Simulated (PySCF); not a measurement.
## Broadened absorption spectrum of (EtZn-mu-F)2

(EtZn-mu-F)2, C₄H₁₀F₂Zn₂ (singlet state).
Geometry (PBE0-D3(BJ)/def2-SVP, Å), atoms numbered from 1 in this order:
```xyz
18
C4H10F2Zn2 angstrom
Zn    -1.340    0.583    0.669
C     -2.463    1.388    2.051
C     -1.702    1.916    3.265
F     -0.811   -1.156   -0.004
Zn     0.379   -0.599   -1.438
C      1.516   -1.424   -2.797
C      2.887   -1.869   -2.296
F     -0.151    1.139   -0.766
H     -3.039    2.202    1.577
H     -3.206    0.634    2.362
H     -2.379    2.372    4.008
H     -1.150    1.117    3.787
H     -0.964    2.687    2.990
H      0.963   -2.286   -3.210
H      1.624   -0.709   -3.630
H      3.486   -1.026   -1.915
H      3.483   -2.345   -3.095
H      2.813   -2.605   -1.479
```

The calculation used PySCF 2.14.0, density-fitted response routines, TDDFT CAM-B3LYP/def2-SVPD, vertical, gas phase, core orbitals frozen in the response.

Each state is given a Gaussian of 0.3 eV full width at half maximum, with ε(max) = 2.175×10⁸ f / Δν̃ (Δν̃ the width in cm⁻¹). The width is an assumption, not a result. The curve ends short of the highest state used, and states not computed would add to its high-energy end.

```csv
E (eV),ε (L mol⁻¹ cm⁻¹)
5.61,80
5.69,603
5.77,3044
5.85,10370
5.93,23826
6.01,37001
6.09,39140
6.17,29083
6.25,16967
6.33,10373
6.41,8968
6.48,9796
6.56,10612
6.64,9112
6.72,5583
6.80,2349
6.88,671
6.96,135
7.04,43
7.12,140
7.20,655
7.28,2282
7.36,5511
7.44,9097
7.52,10239
7.60,7875
7.68,4210
7.76,1765
7.84,1002
7.92,1183
```

Problem. Where are the band maxima, and which computed states make them?

Solution. 205 nm (6.06 eV), ε about 40000, made up of S1 (99%); 189 nm (6.56 eV), ε about 11000, made up of S2 (10%) and S4 (88%); 165 nm (7.50 eV), ε about 10000, made up of S7 (59%) and S8 (39%) (ε in L mol⁻¹ cm⁻¹; maxima over ε = 5, shares over 10%). At its high-energy end, 7.92 eV, the curve is still rising (ε about 1200, from S10 and S12). The states used: S1 6.06 eV (f 0.441); S2 6.34 eV (f 0.051); S3 6.38 eV (f 0.0056); S4 6.59 eV (f 0.107); S5 7.17 eV (f 0.0002); S6 7.45 eV (f 0.0024); S7 7.49 eV (f 0.068); S8 7.53 eV (f 0.046); S9 7.76 eV (f 0.0005); S10 7.93 eV (f 0.0064); S11 8.07 eV (f 0.0000); S12 8.11 eV (f 0.018); S13 8.48 eV (f 0.063); S14 8.50 eV (f 0.0015); S15 8.52 eV (f 0.151).

Problem. On this curve, what absorbance would a 10⁻⁵ mol/L sample give at 193 nm over a 1 cm path?

Solution. 193 nm is 6.424 eV, where ε is about 9000 L mol⁻¹ cm⁻¹, so A = ε c l ≈ 0.09 (Beer–Lambert, with the gas-phase spectrum and the assumed width).

Problem. What would ε be at 6.06 eV, the highest of these maxima, with half the width (0.15 eV)?

Solution. About 79200 L mol⁻¹ cm⁻¹ against 40000, a factor of about 1.98; a lone state at its own centre would give exactly 2.

Hardware: an Intel Xeon 6975P-C with 2 threads, no GPU, shared host. Cost: 78 s wall, 2.9 min CPU (with the writing of density and orbital grids), 1.8 GiB resident at most.
